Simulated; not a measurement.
## Worked example: the barrier

An elementary step of CH11NSi2, singlet (Si₂H₆ ([SiH3][SiH3]) + CH₅N ([CH3][NH2]) → CH₇NSi ([CH3][NH][SiH3]) + SiH₄; bonds formed: Si1–N7, Si2–H6; bonds broken: Si1–Si2, H6–N7). “Start” is the structure reached by relaxing down from the saddle towards the reactants; PBE0-D4/def2-TZVP structures. The saddle:

```
15
angstrom
Si -1.2193 0.5287 -0.6852
Si 0.5334 -2.0110 -0.6935
H -1.1392 0.2623 -2.1315
H -1.9191 -0.4416 0.1764
H -1.9165 1.8457 -0.5038
H 0.8923 0.1153 -0.3108
N 0.4204 1.0664 -0.0049
C 0.4588 1.1732 1.4621
H 0.5051 -2.8354 0.5695
H -0.5801 -2.6294 -1.5001
H 1.7667 -2.5191 -1.3939
H 0.7897 1.8996 -0.4606
H 1.4344 1.5284 1.7911
H -0.3188 1.8466 1.8231
H 0.2920 0.1703 1.8621
```

Program: an electronic-structure code. Basis: def2-TZVPP and def2-QZVPP. Cores are frozen in the correlated methods.

Energies in eV:

| quantity | saddle | start |
| --- | --- | --- |
| Hartree–Fock, triple zeta (X = 3) | -18409.67489 | -18411.81754 |
| Hartree–Fock, quadruple zeta (X = 4) | -18410.30178 | -18412.43696 |
| MP2 correlation, X = 3 | -18.91213 | -18.43770 |
| MP2 correlation, X = 4 | -20.16805 | -19.69178 |
| CCSD(T) correlation, X = 3 | -21.54416 | -21.10948 |

Q: Work out the barrier at the basis limit: extrapolate Hartree–Fock as E(X) = E∞ + A exp(−7.88 √X) and the MP2 correlation as E(X) = E∞ + B X^−2.97 (the exponents that Neese and Valeev fitted for def2-TZVPP and QZVPP), then add CCSD(T) − MP2 in triple zeta.

A: Each step is linear, so take the differences first (saddle − start): Hartree–Fock 2.14265 (X = 3) and 2.13518 (X = 4); MP2 correlation -0.47443 and -0.47627; CCSD(T) correlation -0.43468.
Two points give E∞ = E(4) + w [E(4) − E(3)], with w = 1/(exp(7.88 (2 − √3)) − 1) = 0.1377 for Hartree–Fock and w = 1/((4/3)^2.97 − 1) = 0.7407 for the correlation.
Hartree–Fock: 2.13518 + 0.1377 × (-0.00747) = 2.1342 eV.
MP2 correlation: -0.47627 + 0.7407 × (-0.00184) = -0.4776 eV.
CCSD(T) − MP2: -0.43468 − (-0.47443) = 0.0398 eV.
Sum: 2.1342 + (-0.4776) + 0.0398 = 1.6964 eV, or 39.12 kcal/mol. Plain CCSD(T) in triple zeta gives 1.7080 eV, so the larger basis shifts the result by -0.0116 eV.

T1 diagnostic: at most 0.013.

Labels in which every atom is bracketed show which atoms are joined, not bond orders.

For scale, one of the runs: CCSD(T)/def2-TZVPP, 300 basis functions, launched by `dft run in.yaml --threads 8 --pin off --events-out ev --progress --plain --max-ram 19148MiB`. Hardware: 8 CPU threads of an Arm Neoverse V1, shared host. Wall time 2.4 min; peak host memory 9.8 GiB.
